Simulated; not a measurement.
Input (HSE06/def2-TZVPD):

Input:
```yaml
crystal:
  periodic: [false, false, false]
  atoms:
    - {symbol: Cd, position_ang: [-0.00000000, -0.00000000, -1.36031263]}
    - {symbol: I, position_ang: [0.00000000, 0.00000000, 1.23198125]}
basis:
  gaussian:
    orbitals: def2-TZVPD
hamiltonian:
  xc: {name: HSE06}
total_charge: 1
output: {forces: true}
```

End of the output:

```
WARN dft: RAYON_NUM_THREADS=1 ignored (pool sized by the plan → 1); use --threads N
Functional definition: HSE06
integrals: 0.04 GiB planned
879 factors; their error is unknown
integrals: 0.07 GiB planned
48 factors; integrals over basis functions are off by at most 2.7e-4 eV
mean field: 0.31 GiB planned
mean field evaluation 1: about -12652.7610 eV, gradient 4.2e1 eV
mean field evaluation 2: about -12597.3451 eV, gradient 1.2e2 eV
mean field evaluation 4: about -12658.5791 eV, gradient 7.5e0 eV
mean field evaluation 8: about -12658.7665 eV, gradient 1.7e-2 eV
mean field evaluation 16: about -12659.0829 eV, gradient 5.1e-5 eV
mean field -12659.08290575 eV, -465.2127161516 hartree, gradient 5.1e-5 eV, S^2 0.000000; 0 other end points of the search recorded, 0 dependent functions left out
the calculation of the forces begins
reference -12659.08293831 eV, -465.2127173482 hartree; 22, 22 occupied and 77, 77 virtual orbitals, 879 factors
Total energy: -12659.08293831 eV, -465.2127173482 hartree
Atom 0 at    -0.000000    -0.000000    -1.360313 Å, force     0.000000     0.000000     0.305707 eV/Å
Atom 1 at     0.000000     0.000000     1.231981 Å, force    -0.000000    -0.000000    -0.305707 eV/Å
Dipole moment:    -0.000000     0.000000    -1.249380 e Å
```
